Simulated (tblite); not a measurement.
Computed values, GFN2-xTB/tblite, gas phase, harmonic and unscaled. Errors from tens to a few hundred cm⁻¹ against measured bands are possible. Modes of hydrogen on phosphorus and silicon can be 10 to 20 % off. One conformer each. Open shells enter through the occupations alone, without spin polarisation, and single modes of such species can be off by tens of per cent. Thermal functions are those of the rigid rotor and harmonic oscillator, without mixing of conformers.

Question: Order these by their heat capacity Cp at 298.15 K, highest first (J/(mol K)).
A. `C1=C[C]1[O-]` [radical]
B. `COC1=C(CN)O[CH][N-]1` [radical]
C. `C#C[P+](C)(C)CCP`
D. `C#C[Si](O)CC` [radical]
E. `CCC[Si@H](F)[PH+][SiH3]` [radical]
F. `N#CC1=NC=CC([C]=[N-])=C1` [radical]

Answer: E (195.3), C (193.4), B (150.7), F (135.6), D (132.7), A (62.0).

```
                 SMILES  atoms  mass (u)  symmetry number  modes under 300 cm⁻¹  ZPE (kJ/mol)  S translation (J/(mol K))  S rotation  S vibration  S spin      S     Cp
CCC[Si@H](F)[PH+][SiH3]     19    154.02                1                    11         355.8                      171.7       126.8        191.2     5.8  495.4  195.3
       C#C[P+](C)(C)CCP     21    147.05                1                    11         432.8                      171.1       124.2        162.3     0.0  457.6  193.4
   COC1=C(CN)O[CH][N-]1     17    128.06                1                     7         335.6                      169.4       121.5        122.8     5.8  419.4  150.7
  N#Cc1cc([C]=[N-])ccn1     13    129.03                1                     4         210.4                      169.5       123.7         85.0     5.8  383.9  135.6
           C#C[Si](O)CC     13     99.03                1                     8         253.3                      166.2       116.3        103.7     5.8  392.0  132.7
           [O-][C]1C=C1      6     54.01                1                     1          87.6                      158.6        96.0         15.5     5.8  275.9   62.0
```

Entropies and Cp are for 298.15 K and 1 bar.

Timing: 6 timed runs behind this (GFN2-xTB harmonic vibrations; inputs of 6 to 21 atoms) took 0.06 to 0.8 s of wall time each (median 0.44 s), on one thread of various AMD EPYC and Arm Neoverse processors. The hosts were shared with other jobs.
